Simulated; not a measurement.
A set of 12 reactions (group exchange), with CCSD(T)/CBS values in kJ/mol:

```csv
reaction,ΔE
`C[CH2][AlH][O][SiH3]` + `C=C=C[SiH3]` → `[SiH3]C=C=C[SiH3]` + `C[CH2][AlH][OH]`,95.0
`C=C[C](=C)[AlH2]` + `CC1CO1` → `C=CC1(C)CO1` + `C=[CH][AlH2]`,10.5
`S[SiH2][SeH]` + `CC(F)F` → `CC(F)(F)[SeH]` + `[SiH3]S`,119.5
`NC[SiH2]O` + `N[SiH3]` → `NC[SiH2]N` + `O[SiH3]`,3.7
`C[NH][AlH][O][SiH3]` + `CF` → `F[CH2][AlH][O][SiH3]` + CH₃NH₂,121.1
`OCSP` + `[CH3][ZnH]` → `[CH3][Zn][PH2]` + `OCS`,-41.0
`C[Se]BCl` + `CF` → `C[Se]BCF` + HCl,88.7
`O[Si@@H](Cl)N[Si@@H](O)Cl` + CH₄ → `C[SiH](O)Cl` + `N[SiH](O)Cl`,77.2
`C[Se][SiH](O)F` + `[F][AlH2]` → `C[Se][AlH][F]` + `O[SiH2]F`,-51.9
`CC(=O)[Te][SiH3]` + `OBO` → `OB(O)[Te][SiH3]` + `CC=O`,-40.4
`[CH3][GeH]([SiH3])[Cl]` + `[CH3][GaH][SiH3]` → `[CH3][Ga]([SiH3])[GeH]([CH3])[SiH3]` + HCl,28.4
`C[CH]1[AlH][GeH2]1` + SiH₄ → `[SiH3][CH]1[AlH][GeH2]1` + CH₄,-109.3
```

Gas-phase electronic energies from the program, PBE0-D4/def2-TZVP geometries. CBS: MP2 limit from def2 TZ/QZ plus the TZ coupled-cluster correction, frozen cores. This one scheme is used for every species. Functionals use def2-TZVPP. B3LYP here is the variant with VWN-RPA as its local correlation; programs differ in this. Elements past krypton have def2 core potentials. For Ga, Ge, Se, Te outer-core shells are correlated without core-valence functions, which leaves a few kJ/mol of doubt a bond. Scalar relativity is left out up to krypton. Each species was taken in one conformer, which may not be the lowest. Close contacts that the SMILES don't draw, and that count in the energies: H···Al 1.92 Å in `[SiH3][CH]1[AlH][GeH2]1`.

**Question.** Give the mean, mean absolute and largest difference (level minus CCSD(T)/CBS, kJ/mol) for: PBE-D4, PBE0-D4, ωB97X-V, ωB97M-V, r2SCAN, B3LYP, MP2/def2-TZVPP, SCS-MP2/def2-TZVPP, CCSD/def2-TZVPP, CCSD(T)/def2-TZVPP, HF/def2-QZVPP, MP2/def2-QZVPP, SCS-MP2/def2-QZVPP, CCSD/CBS(def2). (An estimate is asked.)

**Answer.** The calculation gave: 
```json
{"level": "PBE-D4", "mean": "-0.3", "mean absolute": "6.5", "largest": "-14.9"}
{"level": "PBE0-D4", "mean": "-0.1", "mean absolute": "3.3", "largest": "-8.3"}
{"level": "ωB97X-V", "mean": "1.1", "mean absolute": "4.1", "largest": "14.0"}
{"level": "ωB97M-V", "mean": "0.4", "mean absolute": "3.2", "largest": "10.5"}
{"level": "r2SCAN", "mean": "1.5", "mean absolute": "4.3", "largest": "8.6"}
{"level": "B3LYP", "mean": "2.9", "mean absolute": "5.6", "largest": "18.8"}
{"level": "MP2/def2-TZVPP", "mean": "1.0", "mean absolute": "2.5", "largest": "6.3"}
{"level": "SCS-MP2/def2-TZVPP", "mean": "2.3", "mean absolute": "3.4", "largest": "6.7"}
{"level": "CCSD/def2-TZVPP", "mean": "0.2", "mean absolute": "2.8", "largest": "8.4"}
{"level": "CCSD(T)/def2-TZVPP", "mean": "0.0", "mean absolute": "1.6", "largest": "-4.6"}
{"level": "HF/def2-QZVPP", "mean": "7.0", "mean absolute": "11.6", "largest": "39.4"}
{"level": "MP2/def2-QZVPP", "mean": "1.1", "mean absolute": "2.5", "largest": "6.5"}
{"level": "SCS-MP2/def2-QZVPP", "mean": "2.4", "mean absolute": "2.8", "largest": "8.6"}
{"level": "CCSD/CBS(def2)", "mean": "0.3", "mean absolute": "2.3", "largest": "-4.7"}
```

The largest T1 diagnostic in the set is 0.015, for `CC(=O)[Te][SiH3]` (customary mark 0.02).

CCSD(T)/CBS is a level of theory with its own doubt, and the functionals carry their triple-zeta basis error, so these figures describe this set and don't rank the functionals.

Wall-clock times of runs on species here (2 to 19 atoms): PBE-D4/def2-TZVPP single point (45 runs), 0.25 to 6 s each on 2 to 4 threads, plus one NVIDIA H100 GPU for 2 of the runs; B97M-V/def2-TZVPP single point (33 runs), 0.7 to 17 s each on 2 to 4 threads, plus one NVIDIA H100 GPU for one of the runs; wB97M-V/def2-TZVPP single point (45 runs), 0.8 to 21 s each on 2 to 4 threads, plus one NVIDIA H100 GPU for 2 of the runs; CCSD(T)/def2-QZVPP single point (7 runs), 0.95 to 49 s each on 2 to 4 threads, plus one NVIDIA H100 GPU for one of the runs; PBE0-D4/def2-TZVP relaxation (45 runs), 0.65 s to 2.1 min each on 2 to 4 threads, plus one NVIDIA H100 GPU for 2 of the runs; PBE0-D4/def2-TZVP vibrational analysis (32 runs), 1.5 s to 4.5 min each on 2 to 4 threads. They ran on various AMD EPYC, Arm Neoverse and Intel Xeon processors (where recorded). Some hosts and some GPUs were shared, and the program was a development build.
